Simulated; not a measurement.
Someone proposes this structure and relaxes it. [CH2F]+, start shape: trigonal planar.

```xyz
4

C      0.0321     0.0555     0.0000
H      1.0876     0.0555     0.0000
H     -0.4957     0.9697     0.0000
F     -0.6240    -1.0807     0.0000
```
Charge +1, spin multiplicity 1.

Level of theory: PBE/def2-TZVP, restricted.

After 6 energy evaluations the energy has fallen by 26.18 kJ/mol and the intended bonds are there, in a shape that is trigonal planar. The end point (C2v): minimum.

Final geometry:
```xyz
4

C      0.0300     0.0519     0.0000
H      1.1342    -0.0077     0.0000
H     -0.5737     0.9784     0.0000
F     -0.5905    -1.0226     0.0000
```

Bonds are judged by distance (1.2 times the sum of covalent radii, 1.32 for bridging hydrogen, 1.5 where pieces are held stiffly; atoms across a flat four-ring of two O, N, S or halogen bridges, and doubly bridged s-block atoms, are not joined).
